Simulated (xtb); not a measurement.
Input for xtb:
```
$ xtb mol.xyz --gfn 2 --uhf 2 --opt vtight --json

# file mol.xyz
2

Sb     0.06013547    -0.00274202    -0.81006738
H     -0.04864369     0.07539496     0.84522027
```

Question: Estimate the dipole moment that GFN2-xTB (xtb) returns for this input.

Answer: 0.98 D

Question: Give the total energy at the end of the optimisation at the level GFN2-xTB.

Answer: -2.6720 Eh
